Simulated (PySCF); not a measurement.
PySCF input file for 1,3-dioxetane-2-carbaldehyde (C3H4O3), SMILES O1COC1C=O, PBE/pcSseg-1. Geometry: r2SCAN-D4/def2-SVP. Other conformers were not sampled.

```python
import numpy as np
from pyscf import gto, scf, dft
from pyscf.prop.nmr import rks as nmr

mol = gto.M(
    atom='''
    O    -2.41845174    0.03828131   -0.00000000
    C    -1.29661874   -0.39383191    0.00000000
    C    -0.05010848    0.48802875   -0.00000000
    O     0.85153159    0.10969907    1.03183441
    C     1.75315861   -0.27513519    0.00000001
    O     0.85153159    0.10969906   -1.03183442
    H    -1.05910641   -1.49319111    0.00000000
    H    -0.32873512    1.56187836   -0.00000001
    H     2.69146406    0.31530730    0.00000000
    H     1.98089761   -1.35980004    0.00000000
    ''',
    basis='pcSseg-1',
    charge=0,
    spin=0,
    max_memory=1600,
    verbose=3,
)
mf = dft.RKS(mol, xc='pbe')
mf.grids.level = 3
mf.conv_tol = 1e-10
mf.max_cycle = 100
mf.kernel()
n = nmr.NMR(mf)
n.verbose = 2
n.max_cycle_cphf = 60
sigma = n.kernel()
print('atom   isotropic/ppm   span/ppm')
for i, s in enumerate(sigma):
    w = np.linalg.eigvalsh((s + s.T) / 2)
    print(f'{mol.atom_symbol(i):2s}{i + 1:3d} {w.mean():14.3f} {w[2] - w[0]:11.3f}')
```

Output:

```
converged SCF energy = -341.919391276996
atom   isotropic/ppm   span/ppm
O   1       -375.183    1366.607
C   2        -16.787     169.985
C   3         62.730      29.665
O   4        256.731     172.325
C   5         63.416      65.102
O   6        256.731     172.325
H   7         21.073       2.785
H   8         25.616       5.751
H   9         24.565       4.439
H  10         24.486       4.727
```

The calculation finished and met its thresholds.

Cost: very roughly 18 core-seconds.
